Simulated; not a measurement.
# How methods differ on C3H2F4 ((1e)-1,3,3,3-tetrafluoro-1-propene)

C3H2F4, singlet, SMILES `F/C=C/C(F)(F)F`. Each level relaxes the structure for itself.

Quantity: the highest harmonic wavenumber at each level's own minimum, in cm⁻¹. The values are calculated.

```
                             level                 kind  program  value (cm⁻¹)
                         HF/STO-3G         Hartree–Fock  unnamed          3738
                          HF/3-21G         Hartree–Fock  unnamed          3454
   HF/6-31G* (Cartesian functions)         Hartree–Fock  unnamed          3455
                      PBE/def2-SVP                  GGA  unnamed          3152
B3LYP/6-31G* (Cartesian functions)        global hybrid  unnamed          3244
                 PBE0-D4/def2-TZVP        global hybrid  unnamed          3233
  MP2/6-31G* (Cartesian functions)  perturbation theory  unnamed          3304
```

Harmonic and unscaled. The values span 3152 to 3738 cm⁻¹.

Timing: 7 timed runs behind this (inputs of 9 atoms) took 41 s to 7.6 min of wall time each (median 2.1 min), on one thread of Arm Neoverse V1 or Intel Xeon at 2.3 GHz. The hosts were shared, so the times are rough. The program was a development build.
